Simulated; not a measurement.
Values are calculated unless marked as measured or tabulated.
All-electron atom: Es+ in [Rn] 5f11 7s1.

Code: a radial shooting solver on a logarithmic mesh with Libxc functionals. Model: Dirac Kohn-Sham, BLYP, spin-unpolarised, spherical densities, finite nucleus; open shells fill j = l - 1/2 first; Fermi nuclear charge, rms radius 5.85 fm.

Energy parts (hartree):
part                       energy
total                 -33970.8554
kinetic                43416.0703
electron-nucleus      -89353.7292
Hartree                12518.0886
exchange-correlation    -551.2852

Orbitals (lengths in bohr, moments of r in powers of bohr):
1s1/2: occ. 2; eigenvalue (hartree) -5093.595; <r> 0.01220; <r^4> 1.315e-07
2s1/2: occ. 2; eigenvalue (hartree) -979.0383; <r> 0.05032; <r^4> 0.00001713
2p1/2: occ. 2; eigenvalue (hartree) -947.9566; <r> 0.04024; <r^4> 9.520e-06
2p3/2: occ. 4; eigenvalue (hartree) -743.9891; <r> 0.05148; <r^4> 0.00002059
3s1/2: occ. 2; eigenvalue (hartree) -252.9261; <r> 0.1315; <r^4> 0.0006080
3p1/2: occ. 2; eigenvalue (hartree) -238.3903; <r> 0.1229; <r^4> 0.0005066
3p3/2: occ. 4; eigenvalue (hartree) -190.4981; <r> 0.1430; <r^4> 0.0008866
3d3/2: occ. 4; eigenvalue (hartree) -167.5192; <r> 0.1227; <r^4> 0.0005500
3d5/2: occ. 6; eigenvalue (hartree) -158.2444; <r> 0.1285; <r^4> 0.0006420
4s1/2: occ. 2; eigenvalue (hartree) -67.21870; <r> 0.2839; <r^4> 0.01190
4p1/2: occ. 2; eigenvalue (hartree) -60.45134; <r> 0.2808; <r^4> 0.01185
4p3/2: occ. 4; eigenvalue (hartree) -47.51041; <r> 0.3193; <r^4> 0.01948
4d3/2: occ. 4; eigenvalue (hartree) -36.78750; <r> 0.3133; <r^4> 0.01957
4d5/2: occ. 6; eigenvalue (hartree) -34.47707; <r> 0.3243; <r^4> 0.02232
4f5/2: occ. 6; eigenvalue (hartree) -20.34585; <r> 0.3076; <r^4> 0.02107
4f7/2: occ. 8; eigenvalue (hartree) -19.70833; <r> 0.3129; <r^4> 0.02242
5s1/2: occ. 2; eigenvalue (hartree) -15.52381; <r> 0.5786; <r^4> 0.1960
5p1/2: occ. 2; eigenvalue (hartree) -12.73979; <r> 0.5963; <r^4> 0.2269
5p3/2: occ. 4; eigenvalue (hartree) -9.41636; <r> 0.6775; <r^4> 0.3786
5d3/2: occ. 4; eigenvalue (hartree) -5.33357; <r> 0.7428; <r^4> 0.5913
5d5/2: occ. 6; eigenvalue (hartree) -4.84107; <r> 0.7708; <r^4> 0.6880
6s1/2: occ. 2; eigenvalue (hartree) -2.35434; <r> 1.281; <r^4> 4.901
6p1/2: occ. 2; eigenvalue (hartree) -1.53334; <r> 1.432; <r^4> 8.095
6p3/2: occ. 4; eigenvalue (hartree) -1.02903; <r> 1.717; <r^4> 17.23
5f5/2: occ. 6; eigenvalue (hartree) -0.43286; <r> 1.139; <r^4> 6.341
5f7/2: occ. 5; eigenvalue (hartree) -0.36754; <r> 1.188; <r^4> 8.145
7s1/2: occ. 1; eigenvalue (hartree) -0.34966; <r> 3.539; <r^4> 298.3
6d3/2: occ. 0; eigenvalue (hartree) -0.24705; <r> 2.938; <r^4> 201.3
6d5/2: occ. 0; eigenvalue (hartree) -0.22552; <r> 3.152; <r^4> 264.7
7p1/2: occ. 0; eigenvalue (hartree) -0.22120; <r> 4.422; <r^4> 747.8
7p3/2: occ. 0; eigenvalue (hartree) -0.18068; <r> 5.159; <r^4> 1354

The highest occupied level is 7s1/2 at -9.515 eV. The electron density at the nucleus is 1.121e+07 e/bohr^3. Summed over all electrons, <r^2> = 68.48 bohr^2, which gives a Langevin (diamagnetic) susceptibility term of -54.2 x 10^-6 cm^3/mol. The density falls to 0.001 e/bohr^3 at r = 4.40 bohr.

Run time: the run behind this took 0.3 s of wall time on one thread (processor not recorded).
